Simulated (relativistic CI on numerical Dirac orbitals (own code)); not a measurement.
## Line list: Electric-dipole lines, Fm64+

These numbers are calculated, not measured: Dirac-Coulomb-Breit CI, separate exchange-only KLI orbitals for each configuration, a model potential for QED, unscaled Slater integrals (own radial code, finite nucleus).

CI space (outside the closed core [Ar] 3d10): 4s²4p⁶, 4s²4p⁵4d, 4s²4p⁵4f, 4s4p⁶4d, 4s4p⁶4f, 4s²4p⁵5s, 4p⁶4d4f, 4p⁶4d², 4p⁵4d³, 4p⁵4d²4f, 4p⁵4d²5s, 4p⁶4f², 4p⁵4d4f², 4p⁵4f³, 4p⁵4f²5s. Double excitations out of closed p, d and f shells are left out; levels of such configurations are missing from the list, as are those of other unlisted configurations, and high levels can miss mixing partners.

| λ vac (Å) | Lower | Upper | A (s⁻¹) | log gf | S velocity/length |
| --- | --- | --- | --- | --- | --- |
| 8.1782 | 4s²4p⁶ ¹S0 [1] | 4s²4p⁵5s ¹P°1 [35] | 2.65e+13 | -0.10 | 0.96 |
| 16.276 | 4s²4p⁶ ¹S0 [1] | 4s²4p⁵4d ³D°1 [19] | 1.67e+13 | 0.30 | 0.85 |
| 17.966 | 4s²4p⁵4d ¹D°2 [7] | 4s4p⁶4d ¹D2 [25] | 6.19e+12 | 0.18 | 0.91 |
| 17.975 | 4s²4p⁵4d ³P°0 [2] | 4s4p⁶4d ³D1 [22] | 3.10e+12 | -0.35 | 0.86 |
| 18.027 | 4s²4p⁵4f ³D1 [10] | 4s4p⁶4f ³F°2 [30] | 3.90e+12 | -0.02 | 1.00 |
| 18.147 | 4s²4p⁵4d ³F°3 [4] | 4s4p⁶4d ³D2 [23] | 1.05e+13 | 0.41 | 0.97 |
| 18.148 | 4s²4p⁵4f ¹F3 [15] | 4s4p⁶4f ¹F°3 [33] | 5.48e+12 | 0.28 | 0.96 |
| 18.179 | 4s²4p⁵4f ³G5 [14] | 4s4p⁶4f ³F°4 [32] | 9.70e+12 | 0.64 | 0.89 |
| 18.181 | 4s²4p⁵4d ³D°3 [8] | 4s4p⁶4d ¹D2 [25] | 4.73e+12 | 0.07 | 0.95 |
| 18.188 | 4s²4p⁵4f ³G4 [11] | 4s4p⁶4f ³F°3 [31] | 9.93e+12 | 0.54 | 0.90 |
| 18.204 | 4s²4p⁵4d ³F°4 [6] | 4s4p⁶4d ³D3 [24] | 9.40e+12 | 0.51 | 0.98 |
| 18.211 | 4s²4p⁵4d ³D°2 [5] | 4s4p⁶4d ³D2 [23] | 4.01e+12 | 0.00 | 0.91 |
| 18.221 | 4s²4p⁵4d ³P°1 [3] | 4s4p⁶4d ³D1 [22] | 6.87e+12 | 0.01 | 0.90 |
| 18.271 | 4s²4p⁵4f ³D2 [12] | 4s4p⁶4f ³F°2 [30] | 5.14e+12 | 0.11 | 0.99 |
| 18.302 | 4s²4p⁵4f ³F4 [16] | 4s4p⁶4f ¹F°3 [33] | 4.08e+12 | 0.16 | 0.92 |
| 18.326 | 4s²4p⁵4f ¹D2 [17] | 4s4p⁶4f ¹F°3 [33] | 4.85e+12 | 0.23 | 0.98 |
| 18.329 | 4s²4p⁵4f ³F3 [13] | 4s4p⁶4f ³F°3 [31] | 3.96e+12 | 0.14 | 0.99 |
| 18.348 | 4s²4p⁵4d ³D°2 [5] | 4s4p⁶4d ³D1 [22] | 6.35e+12 | -0.02 | 0.96 |
| 18.407 | 4s²4p⁵4f ³F3 [13] | 4s4p⁶4f ³F°2 [30] | 4.75e+12 | 0.08 | 0.92 |
| 18.465 | 4s²4p⁵4f ³F4 [16] | 4s4p⁶4f ³F°4 [32] | 4.16e+12 | 0.28 | 0.99 |
| 18.534 | 4s²4p⁵4d ³D°3 [8] | 4s4p⁶4d ³D3 [24] | 4.17e+12 | 0.18 | 0.94 |
| 18.941 | 4s²4p⁵4d ¹P°1 [9] | 4s4p⁶4d ¹D2 [25] | 4.06e+12 | 0.04 | 1.00 |
| 29.391 | 4p⁶4d² ³F2 [36] | 4p⁶4d4f ³G°3 [79] | 5.73e+12 | 0.72 | 0.92 |
| 29.896 | 4p⁶4d² ³F3 [38] | 4p⁶4d4f ³F°3 [119] | 2.64e+12 | 0.39 | 0.88 |
| 29.955 | 4p⁶4d² ³F3 [38] | 4p⁶4d4f ³G°4 [117] | 2.49e+12 | 0.48 | 0.94 |
| 30.368 | 4p⁶4d² ³P2 [39] | 4p⁶4d4f ³F°3 [119] | 2.27e+12 | 0.34 | 0.91 |
| 30.611 | 4p⁶4d² ¹G4 [40] | 4p⁶4d4f ³G°4 [117] | 2.15e+12 | 0.43 | 0.84 |
| 30.639 | 4p⁶4d² ¹G4 [40] | 4p⁶4d4f ¹H°5 [116] | 3.26e+12 | 0.70 | 0.98 |
| 30.846 | 4p⁶4d² ³F2 [36] | 4p⁶4d4f ³F°2 [74] | 3.33e+12 | 0.38 | 0.90 |
| 31.260 | 4s²4p⁵4d ³D°2 [5] | 4s²4p⁵4f ³F3 [13] | 1.07e+12 | 0.04 | 0.97 |
| 31.281 | 4s²4p⁵4d ³P°1 [3] | 4s²4p⁵4f ³D2 [12] | 7.87e+11 | -0.24 | 0.91 |
| 31.308 | 4s²4p⁵4d ³F°2 [18] | 4s²4p⁵4f ³G3 [26] | 1.30e+12 | 0.13 | 1.00 |
| 31.487 | 4s²4p⁵4d ³F°3 [4] | 4s²4p⁵4f ³G4 [11] | 1.30e+12 | 0.24 | 1.03 |
| 32.317 | 4p⁶4d² ³F4 [44] | 4p⁵4d³ ³D°3 [137] | 2.61e+12 | 0.46 | 0.86 |
| 32.350 | 4s²4p⁶ ¹S0 [1] | 4s²4p⁵4d ¹P°1 [9] | 3.32e+12 | 0.19 | 0.73 |
| 32.500 | 4p⁶4d² ¹G4 [40] | 4p⁵4d³ ¹F°3 [114] | 2.88e+12 | 0.50 | 0.90 |
| 32.804 | 4p⁶4d² ³F4 [44] | 4p⁵4d³ ³F°4 [135] | 3.41e+12 | 0.69 | 0.81 |
| 33.622 | 4p⁶4d² ¹G4 [40] | 4p⁵4d³ ³F°4 [111] | 1.58e+12 | 0.38 | 0.73 |
| 34.853 | 4p⁶4d² ³F4 [44] | 4p⁵4d³ ³G°5 [132] | 1.84e+12 | 0.57 | 0.95 |
| 37.326 | 4s²4p⁵4d ³P°2 [20] | 4s²4p⁵4f ³D3 [28] | 9.70e+11 | 0.15 | 0.86 |
| 37.351 | 4s4p⁶4d ³D3 [24] | 4s4p⁶4f ³F°4 [32] | 7.68e+11 | 0.16 | 0.94 |
| 37.360 | 4s²4p⁵4d ¹D°2 [7] | 4s²4p⁵4f ¹F3 [15] | 6.92e+11 | 0.01 | 0.90 |
| 37.454 | 4s²4p⁵4d ³F°4 [6] | 4s²4p⁵4f ³G5 [14] | 8.33e+11 | 0.28 | 1.05 |
| 37.634 | 4s²4p⁵4d ³D°3 [8] | 4s²4p⁵4f ³F4 [16] | 7.57e+11 | 0.16 | 0.97 |
| 37.702 | 4s²4p⁵4d ³F°3 [21] | 4s²4p⁵4f ³G4 [29] | 8.19e+11 | 0.20 | 1.00 |

Terms are leading LS components. Brackets give the number of a level in order of energy, since labels repeat. The list gives strong lines, with weight on those to low levels, among the lowest 200 of 1757 levels, so that lines to higher ones, which can be the strongest, are missing. Levels whose partners in the same complex of configurations lie outside the list can be far off, and so can their lines. Rates are taken at the computed energies, electric ones in the length gauge. A velocity-to-length ratio far from 1 marks an uncertain rate.

At this charge energies of transitions that change n are usually good to better than 1 %, and those within a shell (Δn = 0) to a few per cent.

(1) From the table, what is the radiative lifetime of 4s4p⁶4d ¹D2?

Answers

(1) The listed rates from this level add up to about 1.50e+13 s⁻¹, 97 % of its decay; with all channels τ = 6.49e-14 s.

LS names give the leading component of a level, which can be under half, so a name can repeat, a term be missing and a line seem to break the LS rules.

The calculation behind this took 2.1 s (wall time) on one thread of Arm Neoverse N1. The host was shared with other jobs.
